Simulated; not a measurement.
Cost and result up the ladder for Cu(pzH)H (C₃H₅CuN₂) (11 atoms). Total charge 0; singlet. Geometry: PBE-D4/def2-SVP.

Cartesian coordinates in Å:
```
C 0.662 -0.613 0.672
C 0.970 0.674 1.165
C 0.199 1.547 0.400
Cu -1.040 -1.915 -1.386
N -0.239 -0.538 -0.329
N -0.503 0.778 -0.475
H 1.043 -1.591 0.987
H 1.663 0.935 1.971
H 0.098 2.637 0.412
H -1.172 1.067 -1.191
H -1.680 -2.982 -2.226
```

The program on 4 threads of Arm Neoverse V1 on a shared host. Times are rough, and most runs start from the orbitals of an earlier one. ωB97M-V/def2-TZVP serves as the yardstick here, not as an exact answer. Differences are given only for rows in sets of like size (and for xTB, whose basis is part of the method), since another set adds its own error. Binding counts from free atoms at the same level (C triplet, Cu doublet, N quartet, H doublet; other spins of the atoms weren't run), without zero-point energy or a counterpoise term.

Correlated methods freeze 14 core orbitals. The rows differ in basis, and correlated rows in double-zeta sets carry the largest basis error. No other spin state of charge 0 was run. Another isomer (singlet) lies 0.03 eV lower at PBE-D4/def2-SVP; other spin states weren't run for this one.

Correlated methods converge slowly with the basis, most of all in double-zeta sets.

```csv
level,functions,wall time,binding energy per atom (eV),difference from ωB97M-V/def2-TZVP (eV),remarks
PBE-D4/def2-SVP,126,1.6 s,4.38,–,–
PBE0-D4/def2-SVP,126,2.1 s,4.21,–,–
PBE-D4/def2-TZVP (with forces),230,3.6 s,4.28,0.19,–
MP2/def2-TZVP,230,4.5 s,4.03,-0.06,test for broken spin undecided
PBE0-D4/def2-TZVP,230,4.9 s,4.13,0.03,–
r2SCAN-D4/def2-TZVP,230,6.5 s,4.12,0.02,–
ωB97X-V/def2-TZVP,230,11 s,4.10,0.00,–
ωB97M-V/def2-TZVP,230,13 s,4.10,0.00,–
B97M-V/def2-TZVP,230,15 s,4.10,0.00,–
CCSD(T)/def2-SVP,126,18 s,3.87,–,test for broken spin undecided
```
